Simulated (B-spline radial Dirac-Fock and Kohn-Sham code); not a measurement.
**Electron momentum distribution of Ra⁴⁶⁺: Compton profiles**

System: radium as Ra⁴⁶⁺, [Kr] 4d6.

The run's input, task.json:

```json
{"items": [{
  "Z": 88,
  "q": 46,
  "cfg": [[1, 0, 2], [2, 0, 2], [2, 1, 6], [3, 0, 2], [3, 1, 6], [3, 2, 10], [4, 0, 2], [4, 1, 6], [4, 2, 6]],
  "A": 226,
  "rrms": 5.7211,
  "do": ["scatter"],
  "s": [0.0, 0.07, 0.08, 0.1, 0.13, 0.16, 0.2, 0.25, 0.3, 0.38, 0.47, 0.58, 0.72, 0.9, 1.12, 1.39, 1.72, 2.14, 2.66, 3.3, 4.1, 5.09, 6.32],
  "pz": [0, 0.1, 0.15, 0.21, 0.31, 0.45, 0.65, 0.94, 1.4, 2.0, 2.9, 4.2, 6.1, 8.9, 13.0, 19.0, 27.0, 40.0, 58.0, 84.0, 120.0],
  "hv_scatter": [2000, 5000, 8047.8, 17479.3, 20000, 30000, 50000, 100000]
}]}
```

Command: `python xray_run.py task.json out`

Model: the impulse approximation on Dirac-Fock orbitals of the configuration average with a finite nucleus. Program: a radial atomic solver. pz is in atomic units of momentum; subshell profiles are per electron, for a selection of subshells; open shells are spread over both j values by their weights.

```tsv
pz	J total	J 2s1/2	J 2p3/2	J 3p1/2	J 4d5/2
0	1.749	0.0284	0.0160	0.0358	0.0547
0.65	1.742	0.0284	0.0160	0.0358	0.0547
0.94	1.734	0.0284	0.0160	0.0358	0.0547
1.4	1.715	0.0283	0.0160	0.0358	0.0547
2	1.679	0.0281	0.0160	0.0358	0.0546
2.9	1.600	0.0276	0.0160	0.0356	0.0543
4.2	1.441	0.0268	0.0160	0.0351	0.0521
6.1	1.157	0.0251	0.0159	0.0331	0.0425
8.9	0.7988	0.0218	0.0157	0.0271	0.0205
13	0.5125	0.0163	0.0149	0.0154	0.00445
19	0.2896	0.00904	0.0126	0.00432	0.00307
27	0.1416	0.00328	0.00864	0.00140	0.00155
40	0.05382	0.000815	0.00364	0.00119	0.000249
58	0.01941	0.000678	0.000948	0.000494	2.20e-05
84	0.006778	0.000447	0.000155	0.000115	1.27e-06
120	0.002285	0.000179	2.01e-05	2.19e-05	< 1e-6
```

J(0) = 1.749. The 4p3/2 subshell gives the largest part, 17 %.

Mean momentum ⟨p⟩ by subshell (a.u.): 1s1/2 102, 2s1/2 36.5, 2p1/2 47.5, 2p3/2 39.2, 3s1/2 18.5, 3p1/2 21.9, 3p3/2 19.5, 3d3/2 23.4, 3d5/2 22.6, 4s1/2 11.0, 4p1/2 12.3, 4p3/2 11.4, 4d3/2 12.9, 4d5/2 12.7.

Values without a named source are computed, but for edge energies of neutral atoms, which are taken from tables.
